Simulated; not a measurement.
Input:

Input:
```yaml
crystal:
  periodic: [false, false, false]
  atoms:
    - {symbol: Zn, position_ang: [-0.11419047, 0.63406690, 0.80276160]}
    - {symbol: I, position_ang: [-0.16328001, 1.65911186, -1.70722325]}
    - {symbol: I, position_ang: [0.22791613, -2.01801765, 1.25282989]}
basis:
  gaussian:
    orbitals: def2-TZVPD
hamiltonian:
  xc: {name: wB97X-V}
total_charge: -1
magnetization: {spin_polarized: true, initial_magnetization: 1}
output: {forces: true}
```

### Question
Predict the final energy.

### Answer
-2374.78433 Eh (wB97X-V/def2-TZVPD). The basis has 169 functions.
